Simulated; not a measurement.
Task: Spin polarisation of the 3p2 shell in P+. Start: [Ne] 3s2 3p(up 1, down 1); electrons of 3p are moved from spin down to spin up, other shells keep equal spins. All-electron calculation, non-relativistic Kohn-Sham, PBE, spin-polarised, spherical densities, point nucleus. Program: a radial shooting solver on a logarithmic mesh with Libxc functionals. Estimate the energy gained and the exchange splitting at a moment of 2 Bohr magnetons.

Result: At moment 2 the spin-polarisation energy is -1.061 eV and the 3p exchange splitting 2.163 eV, that is 1.081 eV per Bohr magneton; E = -I m^2/4 would give I = 1.061 eV.

Timing: two timed runs behind this needed 0.1 s of wall time each, on one thread (processor not recorded).
